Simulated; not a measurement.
Reactions of B2BrH3O (`BB(O)Br`).

Computed with an electronic-structure code on PBE0-D4/def2-TZVP structures; ΔE is electronic, products minus reactants. CCSD(T)/CBS adds triple-zeta CCSD(T) − MP2 to the extrapolated MP2 energy (def2 sets, frozen cores). This one scheme is used for every species, atoms too. Open shells (•) are unrestricted, without spin–orbit coupling. Spin–orbit coupling would lower the free atoms: a little for B, O; clearly for Br. For Br outer-core shells are correlated without core-valence functions, so the limit isn't a true one: a few kJ/mol of doubt a bond, and 10 to 20 or more in all where bonds break to atoms. Scalar relativity is left out up to krypton. One conformer a species, not always the lowest.

(1) Order these by ΔE at CCSD(T)/CBS, lowest first. (Estimate.)
A. `BB(O)Br` → 2 B• + Br• + 3 H• + O•
B. `BB(O)Br` + CH₄ → `BB(C)O` + HBr
C. `BB(O)Br` + CH₄ → `CB(O)Br` + BH₃
D. `BB(O)Br` + NH₃ → `BB(N)O` + HBr

Largest T1 diagnostic: 0.014, for B•.

Answers

(1) C (-0.15 eV), D (-0.04 eV), B (+1.08 eV), A (+26.10 eV).

Wall times of runs on species here (2 to 10 atoms): PBE0-D4/def2-TZVP relaxation (8 runs), 0.85 to 57 s each; PBE0-D4/def2-TZVP vibrational analysis (8 runs), 1.7 s to 2 min each. They ran on 2 threads of various AMD EPYC, Arm Neoverse and Intel Xeon processors (where recorded). Some hosts were shared, and the program was a development build.
